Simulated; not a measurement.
Values are calculated unless marked as measured or tabulated.
Sg V, configuration [Rn] 5f14 6d2. Code: a radial shooting solver on a logarithmic mesh with Libxc functionals. Model: Dirac Kohn-Sham, BLYP, spin-unpolarised, spherical densities, point nucleus; open shells fill j = l - 1/2 first.

Radial electron density D(r) = 4 pi r^2 rho(r):

```
   r/bohr * D(r) (the largest magnitude, 212, reaches the edge; | marks zero)
0.0007491 |         *
0.0008651 |           *
 0.001007 |             *
 0.001172 |                *
 0.001365 |                  *
 0.001589 |                     *
  0.00185 |                        *
 0.002136 |                            *
 0.002487 |                               *
 0.002895 |                                   *
 0.003371 |                                      *
 0.003924 |                                         *
 0.004568 |                                            *
 0.005276 |                                             *
 0.006142 |                                              *
  0.00715 |                                              *
 0.008324 |                                             *
  0.00969 |                                           *
  0.01128 |                                         *
  0.01313 |                                       *
  0.01517 |                                       *
  0.01766 |                                        *
  0.02056 |                                            *
  0.02393 |                                                *
  0.02786 |                                                    *
  0.03243 |                                                      *
  0.03745 |                                                     *
   0.0436 |                                                  *
  0.05076 |                                              *
  0.05909 |                                            *
  0.06879 |                                              *
  0.08009 |                                                   *
  0.09249 |                                                      *
   0.1077 |                                                     *
   0.1254 |                                              *
   0.1459 |                                       *
   0.1699 |                                    *
   0.1978 |                                       *
   0.2284 |                                         *
   0.2659 |                                      *
   0.3096 |                             *
   0.3604 |                    *
   0.4195 |                *
   0.4884 |               *
   0.5686 |               *
   0.6566 |              *
   0.7644 |           *
   0.8899 |        *
    1.036 |     *
    1.206 |    *
    1.404 |  *
    1.622 | *
    1.888 |*
    2.198 |*
    2.558 *
    2.978 *
    3.467 *
    4.004 *
    4.662 *
    5.427 *
```

D(r) has 5 maxima, at r = 0.00639, 0.0338, 0.0963, 0.230, 0.529 bohr, and minima at 0.0146, 0.0596, 0.167, 0.466 bohr, inside which lie 2.17, 10.70, 30.26, 63.72 electrons.

Time and hardware: the run behind this needed 0.33 s (wall time) on one thread (processor not recorded).
